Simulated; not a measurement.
Ionisation ladder of lead, from Pb I to Pb XII. Each ion is in the ground configuration listed by NIST, and IE = E(next ion) - E(this ion). Calculated with a radial shooting solver on a logarithmic mesh with Libxc functionals: Dirac Kohn-Sham, PBEsol, spin-unpolarised, spherical densities, point nucleus; open shells are shared between the two j in proportion to 2j + 1.

| species | configuration | IE, Delta-SCF (eV) | <r> HOMO (bohr) | IE, NIST (eV) | kind | error (eV) |
|---|---|---|---|---|---|---|
| Pb I | [Hg] 6p2 | 6.722 | 3.51 | 7.417 | exp. | -0.695 |
| Pb II | [Hg] 6p1 | 13.609 | 3.09 | 15.032 | exp. | -1.423 |
| Pb III | [Hg] | 32.476 | 2.17 | 31.937 | exp. | +0.539 |
| Pb IV | [Xe] 4f14 5d10 6s1 | 42.708 | 2.09 | 42.333 | exp. | +0.375 |
| Pb V | [Xe] 4f14 5d10 | 69.773 | 1.28 | 68.8 | semi-emp. | +0.973 |
| Pb VI | [Xe] 4f14 5d9 | 86.565 | 1.24 | 83 | theory | +3.665 |
| Pb VII | [Xe] 4f14 5d8 | 104.12 | 1.21 | 100 | theory | +4.0 |
| Pb VIII | [Xe] 4f14 5d7 | 122.36 | 1.18 | 120 | theory | +2.4 |
| Pb IX | [Xe] 4f14 5d6 | 141.25 | 1.15 | 138 | theory | +3.2 |
| Pb X | [Xe] 4f14 5d5 | 160.73 | 1.13 | 158 | theory | +2.7 |
| Pb XI | [Xe] 4f14 5d4 | 180.76 | 1.11 | 182 | theory | -1.2 |
| Pb XII | [Xe] 4f14 5d3 | 201.32 | 1.09 | 203 | theory | -1.7 |

Reference values: NIST Atomic Spectra Database (exp. = measured, semi-emp. = semi-empirical, theory = theoretical value adopted there). Errors are taken from the NIST values before rounding. The ionisation energy per charge of the ion left behind rises most, in proportion, at Pb III ([Hg]), from 6.805 to 10.825 eV. Against the entries that are not theoretical the mean signed error is -3.0 % and the largest -9.5 %. Spin polarisation and multiplet splitting are left out, so open shells lie too high by an amount that depends on their filling. Sharing an open shell by 2j + 1 raises it above the true ground level by a part of the spin-orbit splitting, which enters the differences from NIST.

Beside tabulated values, note that spin-unpolarised runs miss the spin-polarisation part of the exchange energy of open shells.

Run times: 13 timed runs behind this needed 0.15 to 2.8 s of wall time each (median 0.16 s), on one thread (processor not recorded).
